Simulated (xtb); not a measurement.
xtb input:

```bash
xtb mol.xyz --gfn 1 --opt tight --chrg 0 --uhf 0
```
mol.xyz:
```
2

Hg    -0.00000000    -0.00000000    -1.87332638
Hg     0.00000000     0.00000000     1.87332638
```

**Question.** What final total energy does it print?

**Answer.** -1.84557 Eh (GFN1-xTB).
